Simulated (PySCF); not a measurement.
# Two-component Hartree-Fock for Pu⁶³⁺ (plutonium, charge +63)

Start: [Ar] 3d10 4s2 4p1; 4p1/2 filled at m_j = +1/2. Calculated with PySCF 2.14 in an even-tempered Gaussian basis (15 s from 12 bohr⁻², ratio 2.8; 14 p from 15 bohr⁻², ratio 2.8; 8 d from 27 bohr⁻², ratio 2.8; 4 f from 61 bohr⁻², ratio 3): generalised Hartree-Fock with the X2C-1e Hamiltonian and a Gaussian nucleus; one run each with spin-orbit coupling (SO) switched off, then screened by Boettger's factors.

```csv
spinor shell,electrons,"ε, spin-free (eV)","ε, screened SO (eV)",weight of nominal j (screened SO),"rms radius, screened SO (bohr)"
1s1/2,2,-126553.1,-126459.4,1.000,0.0148
2s1/2,2,-27193.2,-27162.0,1.000,0.0598
2p1/2,2,-23174.6,-26344.4,1.000,0.0499
2p3/2,4,-23174.6,-22061.4,1.000,0.0597
3s1/2,2,-9690.9,-9679.4,1.000,0.151
3p1/2,2,-8553.2,-9323.1,1.000,0.143
3p3/2,4,-8553.2,-8271.7,1.000,0.161
3d3/2,4,-7615.1,-7738.1,1.000,0.138
3d5/2,6,-7615.1,-7524.5,1.000,0.143
4s1/2,2,-4706.8,-4703.4,1.000,0.311
4p1/2,1,-4315.4,-4572.9,1.000,0.300
```

| quantity | spin-free | screened SO |
| --- | --- | --- |
| E (hartree) | -26095.62469 | -26198.71343 |
| M_J | 1/2 | 1/2 |
| ⟨J²⟩ | 1.137 | 0.750 |
| ⟨L²⟩ | 2.001 | 2.155 |
| ⟨S²⟩ | 0.750 | 0.904 |

Each row is a mean over spinors that exchange with the open shell spreads.

Breit and QED terms are absent; they matter most for the inner s and p1/2 levels.

Densities and radii are taken from the X2C orbitals without a picture-change correction, which distorts them close to the nucleus.

Without spin-orbit coupling the j labels of p, d and f shells carry no meaning; the spin-free column gives the mean over the occupied spinors of each nl shell, and its ⟨J²⟩ belongs to a mixture of degenerate components.
